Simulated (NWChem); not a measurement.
System meant: AlH5O4; SMILES of its parts O.[OH][Al]([OH])[OH]

Here is an NWChem input.

```
start job
memory heap 200 mb stack 900 mb global 1100 mb
geometry units angstroms noautosym nocenter noautoz
  Al     0.038303     0.219704     0.126550
  O      1.528723    -0.587676    -0.233433
  H      2.347516    -0.491560     0.251870
  O     -0.970732    -0.450094     1.361728
  H     -1.435516     0.097436     1.995241
  O     -0.176481     1.893859    -0.162292
  H      0.363819     2.391296    -0.776526
  O     -0.805764    -0.960192    -1.217021
  H     -1.406491    -1.427853    -0.610710
  H     -0.046390    -1.551094    -1.366397
end
basis spherical
  * library 6-31g*
end
dft
  xc xtpss03 ctpss03
  iterations 150
end
property
  shielding
end
task dft property
```

End of the output:

```
 Vector   28  Occ=0.000000D+00  E= 6.451924D-02
              MO Center= -1.5D-01,  1.4D-01,  4.9D-01, r^2= 7.4D+00
   Bfn.  Coefficient  Atom+Function         Bfn.  Coefficient  Atom+Function
  ----- ------------  ---------------      ----- ------------  ---------------
    11      0.670368   1 Al px               13     -0.649259   1 Al pz
    40      0.575787   4 O  s                24     -0.425031   2 O  s
    50     -0.411531   5 H  s                34      0.301989   3 H  s
    84      0.217093  10 H  s                73     -0.172000   8 O  px
    82     -0.159315   9 H  s                25     -0.145718   2 O  px

 center of mass
 --------------
 x =  -0.11674686 y =   0.06443506 z =  -0.02186922

 moments of inertia (a.u.)
 ------------------
         551.979590423986          -6.236929817215          43.894056945524
          -6.236929817215         481.279735240759         -29.170347199916
          43.894056945524         -29.170347199916         590.422018572793

     Multipole analysis of the density
     ---------------------------------

     L   x y z        total         alpha         beta         nuclear
     -   - - -        -----         -----         ----         -------
     0   0 0 0     -0.000000    -25.000000    -25.000000     50.000000

     1   1 0 0      0.178445      2.992933      2.992933     -5.807421
     1   0 1 0     -0.532009     -1.250130     -1.250130      1.968250
     1   0 0 1     -0.282538      0.680304      0.680304     -1.643147

     2   2 0 0    -22.517878    -85.146170    -85.146170    147.774461
     2   1 1 0      2.991082     -1.342881     -1.342881      5.676845
     2   1 0 1      0.064037     12.398115     12.398115    -24.732193
     2   0 2 0    -24.299158   -104.094723   -104.094723    183.890288
     2   0 1 1      1.781384     -7.412926     -7.412926     16.607235
     2   0 0 2    -24.516895    -73.726825    -73.726825    122.936754

          -----------------------------------------
          Chemical Shielding Tensors (GIAO, in ppm)
          -----------------------------------------

 ------------------------------------------------------------------------
  xtpss03: d2 not coded                    0
 ------------------------------------------------------------------------
 ------------------------------------------------------------------------
  current input line :
    25: task dft property
 ------------------------------------------------------------------------
 ------------------------------------------------------------------------
 This error has not yet been assigned to a category
 ------------------------------------------------------------------------
 For more information see the NWChem manual at https://nwchemgit.github.io

0: xtpss03: d2 not coded:Received an Error in Communication
```

### Question
What is wrong, and how is it mended?

### Answer
The run crashed. Cause: this functional's second derivatives, which shieldings need, aren't coded here; the fix takes a hybrid GGA instead. This input runs:
```
start job
memory heap 200 mb stack 900 mb global 1100 mb
geometry units angstroms noautosym nocenter noautoz
  Al     0.038303     0.219704     0.126550
  O      1.528723    -0.587676    -0.233433
  H      2.347516    -0.491560     0.251870
  O     -0.970732    -0.450094     1.361728
  H     -1.435516     0.097436     1.995241
  O     -0.176481     1.893859    -0.162292
  H      0.363819     2.391296    -0.776526
  O     -0.805764    -0.960192    -1.217021
  H     -1.406491    -1.427853    -0.610710
  H     -0.046390    -1.551094    -1.366397
end
basis spherical
  Al library 6-31g*
  O library 6-31g*
  H library 6-31g*
end
dft
  xc pbe0
  iterations 150
end
property
  shielding
end
task dft property
```
It converges to -546.04038 Ha (PBE0/6-31G* (spherical d), GIAO).
